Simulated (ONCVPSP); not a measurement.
PBE ONCV dataset for cadmium (Cd), non-relativistic all-electron reference.

| Quantity | Value |
| --- | --- |
| Element | cadmium (Cd) |
| Generator | ONCVPSP 4.0.1 |
| Type | optimised norm-conserving Vanderbilt (ONCV) |
| Functional | PBE |
| Relativity | non-relativistic |
| Frozen core | [Kr] |
| Valence charge | 12 |
| Reference configuration | 4d10 5s1 (charge +1) |
| Partial waves | 5s: rc 1.85 bohr, ncon 4, nbas 7, qcut 3.9 1/bohr, 1 projector; p scattering state at 0.23 Ha: rc 1.85 bohr, ncon 5, nbas 8, qcut 5.1 1/bohr, 2 projectors, debl 3.5 Ha; 4d: rc 1.15 bohr, ncon 3, nbas 7, qcut 8.5 1/bohr, 2 projectors, debl 3.3 Ha |
| Local potential | polynomial inside 0.90 bohr (lpopt 5, dvloc0 0 Ha) |
| Core correction | Teter function fitted to the true core (icmod 2), fcfact 0.45 |

All-electron outer shells of the reference configuration (PBE, non-relativistic, ld1.x):

| shell | level (eV) | outermost node (bohr) | outermost maximum (bohr) |
| --- | --- | --- | --- |
| 4p | -73.75 | 0.44 | 0.85 |
| 4d | -21.15 | 0.42 | 0.98 |
| 5s | -12.35 | 1.10 | 2.32 |

(1) Is a potential produced?

Answers

(1) No. ONCVPSP 4.0.1 stopped with "optimize: ERROR ps0norm > uunorm, code will stop": the continuity conditions at rc already need more norm inside rc than the all-electron wave has, so norm conservation cannot be met. It happened in the s channel.

Run time: the ONCVPSP run behind this lasted 0.23 s of wall time on one thread (processor not recorded).
